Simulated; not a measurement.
Born–Oppenheimer molecular dynamics of BF₃H₅N (10 atoms, charge 0, multiplicity 1). It starts at the highest image of a converged band, a first-order saddle point between two minima.

The calculation used RKS PBE/6-31G*.

* ensemble: NVE (velocity Verlet)
* time step: 0.5 fs
* steps asked: 200
* starting velocities drawn for: 100 K
* seed: 7506

First frame:

```xyz
10
Properties=species:S:1:pos:R:3
B -0.592 -0.129 -0.710
H 0.696 0.498 -1.219
F -0.626 -1.220 -1.514
F -1.492 0.861 -0.916
H 0.758 0.255 1.010
N -0.318 -0.417 0.785
H 1.165 0.736 -0.525
F 1.679 0.921 0.755
H -0.180 -1.419 0.963
H -1.092 -0.085 1.371
```

Problem. What does the run give?

Solution. All steps were run.

```
steps done                                               : 200
time covered                                             : 100 fs
mean temperature over the second half                    : 536 K
spread of the potential energy over the second half      : 7.6 meV per atom
mean potential energy of the second half above the start : -45.1 meV per atom
```

The conserved energy stayed within 0.065 meV per atom of its start (net change 0.035 meV per atom), so the integration is sound. The kinetic energy rose, since the run started high on the potential surface and went downhill. It ends in pieces (BF2H2N + FH + H2), so much of that is their flight and rotation, not heat. A run of 0.1 ps of so small a system gives no equilibrium averages. The orbitals stay closed-shell, which can raise the energy where a bond breaks towards radicals; this wasn't checked here.

Problem. What happens to the structure?

Solution. Between its relaxed ends the band would form H2–H7, H5–F8 and break B1–H2, H5–N6, H7–F8. These pairs go: H2–H7 0.87 → 0.74 Å, H5–F8 1.17 → 0.94 Å, B1–H2 1.52 → 6.12 Å, H5–N6 1.29 → 2.55 Å, H7–F8 1.39 → 4.70 Å. In the last frame they stand as after the step (other bonds may differ from the relaxed reactants and products). It ends as BF2H2N + FH + H2. Pairs count as bonded within 1.25 times the sum of covalent radii (0.12 Å more for H–H). The details hang on the random start.

Problem. How do temperature and energy run in time?

Solution. 
```json
{"time (fs)": "0", "T (K)": "100", "potential energy less start (eV)": "0.000", "conserved less start (meV/atom)": "0.00"}
{"time (fs)": "3", "T (K)": "52", "potential energy less start (eV)": "0.051", "conserved less start (meV/atom)": "0.06"}
{"time (fs)": "6", "T (K)": "31", "potential energy less start (eV)": "0.072", "conserved less start (meV/atom)": "0.04"}
{"time (fs)": "9", "T (K)": "51", "potential energy less start (eV)": "0.051", "conserved less start (meV/atom)": "0.03"}
{"time (fs)": "12", "T (K)": "66", "potential energy less start (eV)": "0.035", "conserved less start (meV/atom)": "0.04"}
{"time (fs)": "15", "T (K)": "73", "potential energy less start (eV)": "0.028", "conserved less start (meV/atom)": "0.03"}
{"time (fs)": "18", "T (K)": "89", "potential energy less start (eV)": "0.011", "conserved less start (meV/atom)": "0.04"}
{"time (fs)": "21", "T (K)": "141", "potential energy less start (eV)": "-0.042", "conserved less start (meV/atom)": "0.04"}
{"time (fs)": "24", "T (K)": "196", "potential energy less start (eV)": "-0.099", "conserved less start (meV/atom)": "0.03"}
{"time (fs)": "27", "T (K)": "266", "potential energy less start (eV)": "-0.172", "conserved less start (meV/atom)": "0.05"}
{"time (fs)": "30", "T (K)": "377", "potential energy less start (eV)": "-0.287", "conserved less start (meV/atom)": "0.02"}
{"time (fs)": "33", "T (K)": "495", "potential energy less start (eV)": "-0.408", "conserved less start (meV/atom)": "0.01"}
{"time (fs)": "36", "T (K)": "583", "potential energy less start (eV)": "-0.499", "conserved less start (meV/atom)": "0.06"}
{"time (fs)": "39", "T (K)": "679", "potential energy less start (eV)": "-0.599", "conserved less start (meV/atom)": "0.02"}
{"time (fs)": "42", "T (K)": "743", "potential energy less start (eV)": "-0.665", "conserved less start (meV/atom)": "-0.01"}
{"time (fs)": "45", "T (K)": "739", "potential energy less start (eV)": "-0.660", "conserved less start (meV/atom)": "0.03"}
{"time (fs)": "48", "T (K)": "690", "potential energy less start (eV)": "-0.610", "conserved less start (meV/atom)": "0.03"}
{"time (fs)": "51", "T (K)": "633", "potential energy less start (eV)": "-0.551", "conserved less start (meV/atom)": "0.05"}
{"time (fs)": "54", "T (K)": "615", "potential energy less start (eV)": "-0.533", "conserved less start (meV/atom)": "0.03"}
{"time (fs)": "57", "T (K)": "617", "potential energy less start (eV)": "-0.535", "conserved less start (meV/atom)": "0.00"}
{"time (fs)": "60", "T (K)": "620", "potential energy less start (eV)": "-0.537", "conserved less start (meV/atom)": "0.04"}
{"time (fs)": "63", "T (K)": "624", "potential energy less start (eV)": "-0.541", "conserved less start (meV/atom)": "0.05"}
{"time (fs)": "66", "T (K)": "610", "potential energy less start (eV)": "-0.527", "conserved less start (meV/atom)": "0.02"}
{"time (fs)": "69", "T (K)": "574", "potential energy less start (eV)": "-0.490", "conserved less start (meV/atom)": "0.01"}
{"time (fs)": "72", "T (K)": "519", "potential energy less start (eV)": "-0.433", "conserved less start (meV/atom)": "0.01"}
{"time (fs)": "75", "T (K)": "449", "potential energy less start (eV)": "-0.361", "conserved less start (meV/atom)": "0.03"}
{"time (fs)": "78", "T (K)": "414", "potential energy less start (eV)": "-0.324", "conserved less start (meV/atom)": "0.06"}
{"time (fs)": "81", "T (K)": "441", "potential energy less start (eV)": "-0.352", "conserved less start (meV/atom)": "0.04"}
{"time (fs)": "84", "T (K)": "475", "potential energy less start (eV)": "-0.387", "conserved less start (meV/atom)": "-0.01"}
{"time (fs)": "87", "T (K)": "485", "potential energy less start (eV)": "-0.398", "conserved less start (meV/atom)": "0.02"}
{"time (fs)": "90", "T (K)": "519", "potential energy less start (eV)": "-0.432", "conserved less start (meV/atom)": "0.05"}
{"time (fs)": "93", "T (K)": "556", "potential energy less start (eV)": "-0.472", "conserved less start (meV/atom)": "0.01"}
{"time (fs)": "96", "T (K)": "518", "potential energy less start (eV)": "-0.432", "conserved less start (meV/atom)": "0.01"}
{"time (fs)": "99", "T (K)": "448", "potential energy less start (eV)": "-0.360", "conserved less start (meV/atom)": "0.04"}
```

Run time: 2.6 min on 2 threads of Intel(R) Xeon(R) 6975P-C (Granite Rapids), on a shared host, peak memory 0.13 GiB.
